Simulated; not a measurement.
Program: an electronic-structure code.

The input (input.yaml):

```yaml
crystal:
  periodic: [false, false, false]
  atoms:
    - { symbol: B, position_ang: [-1.310102, -1.035814, -0.63401] }
    - { symbol: C, position_ang: [-0.24721, 0.048385, -0.324454] }
    - { symbol: O, position_ang: [0.395492, -1.271043, -0.554855] }
    - { symbol: O, position_ang: [0.018744, 0.453375, 0.966408] }
    - { symbol: B, position_ang: [0.962607, 1.36496, 1.252996] }
    - { symbol: Cl, position_ang: [1.246769, 1.777671, 2.927807] }
    - { symbol: H, position_ang: [-1.829423, -1.61849, 0.276885] }
    - { symbol: H, position_ang: [-1.685281, -1.154349, -1.773191] }
    - { symbol: H, position_ang: [0.113588, 0.771715, -1.068012] }
    - { symbol: H, position_ang: [0.799292, -1.298454, -1.434379] }
    - { symbol: H, position_ang: [1.600925, 1.905044, 0.385405] }
basis:
  gaussian: { orbitals: def2-SVP }
hamiltonian:
  xc: cam_b3lyp
neb:
  order_check: false
  images: 0
  f_tol: 0.03
  max_iterations: 8
  initial_path: idpp
  max_displacement: 0.02
  optimiser: fire
  final_atoms:
    - { symbol: B, position_ang: [-1.23103674, -0.43393475, 0.12861503] }
    - { symbol: C, position_ang: [0.12924313, -0.25047441, -0.71125939] }
    - { symbol: O, position_ang: [0.5357788, -1.49888968, -1.11734587] }
    - { symbol: O, position_ang: [1.18838835, 0.35744827, 0.10730884] }
    - { symbol: B, position_ang: [0.88973731, 1.13059566, 1.12241313] }
    - { symbol: Cl, position_ang: [-0.88347493, 1.33140838, 1.47487375] }
    - { symbol: H, position_ang: [-1.22155924, -1.29762285, 0.96646244] }
    - { symbol: H, position_ang: [-2.2711666, -0.12866244, -0.39569495] }
    - { symbol: H, position_ang: [0.04011436, 0.44277911, -1.56719615] }
    - { symbol: H, position_ang: [1.21232613, -1.41598229, -1.80146115] }
    - { symbol: H, position_ang: [1.67705044, 1.706335, 1.81388433] }
```

Command:

```bash
$ dft run input.yaml --threads 2 --pin off --max-ram 3072MiB --backend cpu --events-out ev --progress --plain --runs-dir out
```

Problem. What happens when this is run?

Solution. The input was rejected before any iteration.

```
Error: invalid value for `neb.images`: must be ≥ 1; got 0
```

Run time: the CAM-B3LYP/def2-SVP path search behind this (11 atoms in its input) lasted 0.03 s of wall time on 2 threads of Arm Neoverse V1. The host was shared, and the program was a development build.
